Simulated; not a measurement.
`NCC([SiH3])S`. The species carries charge 0 and has multiplicity 1.

Z-matrix (Å, degrees):
```
C
C 1 1.520
N 1 1.451 2 109.7
H 1 1.095 2 108.1 3 -117.5
H 1 1.100 2 109.6 3 125.9
S 2 1.820 1 113.1 3 -71.6
Si 2 1.892 1 112.4 3 52.9
H 2 1.095 1 109.6 3 173.0
H 3 1.013 1 109.9 2 71.3
H 3 1.011 1 111.3 2 -170.1
H 6 1.344 2 98.0 1 86.9
H 7 1.484 2 111.3 1 -81.9
H 7 1.488 2 110.2 1 40.5
H 7 1.488 2 108.2 1 159.2
```

(1) What are the harmonic wavenumbers in cm⁻¹ at PBE0-D4/def2-TZVP (finite differences of forces, unscaled)? (An estimate is asked.)

(2) Is this a minimum?

(3) Give the ideal-gas thermochemistry at 298.15 K and 1 bar (rigid rotor, harmonic oscillator; point group C1, symmetry number 1).

(4) And at 400, 500, 600, 800 and 1000 K?

(5) Rotational constants (cm⁻¹)?

Answers

(1) Computed: 92, 155, 196, 213, 225, 286, 330, 511, 539, 646, 712, 757, 853, 923, 927, 932, 948, 957, 1001, 1125, 1156, 1175, 1269, 1337, 1409, 1493, 1651, 2217, 2223, 2239, 2694, 2983, 3063, 3080, 3527, 3614.

(2) Yes, all 36 modes are real.

(3) Zero-point energy 283.9 kJ/mol; H(298) − E = 307.0 kJ/mol; entropy 359.0 J/(mol·K), of which translation 167.2, rotation 115.2, vibration 76.6; G(298) − E = 199.9 kJ/mol. Modes under 100 cm⁻¹ are hindered rotations or soft bends, so the harmonic entropy is rough.

(4) 
```tsv
T (K)	H − E (kJ/mol)	S (J/mol/K)	G − E (kJ/mol)
400	321.2	400.0	161.3
500	338.0	437.2	119.4
600	356.9	471.7	73.9
800	400.0	533.5	-26.8
1000	448.3	587.3	-138.9
```

(5) 0.09953, 0.09042, 0.0573.

Wall times of runs on this molecule (14 atoms): PBE0-D4/def2-TZVP relaxation, 62 s; PBE0-D4/def2-TZVP vibrational analysis, 4.2 min. They ran on 4 threads of Intel Xeon Platinum 8488C. The hosts were shared, so the times are rough. The program was a development build.
